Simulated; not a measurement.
Calculated with an electronic-structure code (gas phase, PBE0-D4/def2-TZVP geometries, no zero-point term in ΔE). CBS: MP2 limit from def2 TZ/QZ plus the TZ coupled-cluster correction, frozen cores. This one scheme is used for every species. One conformer a species, not always the lowest.

Consider the ligand exchange at a B–C bond: `CB(S)S` + HCl → `SB(S)Cl` + CH₄.

```
  species  HF/def2-QZVPP energy (Eh)
 `CB(S)S`                 -860.67043
      HCl                 -460.11222
`SB(S)Cl`                -1280.59400
      CH₄                  -40.21664
```

**Question.** Work out ΔE.

**Answer.** ΔE = (-1280.59400) + (-40.21664) − (-860.67043) − (-460.11222) = -0.02799 Eh = -73.5 kJ/mol. CCSD(T)/CBS gives -73.0 kJ/mol.

Largest T1 diagnostic among the species: 0.013.

Wall time of a run on species here: MP2/def2-QZVPP single point, 8 s. It ran on 4 threads of Arm Neoverse V1. Shared host; development build.
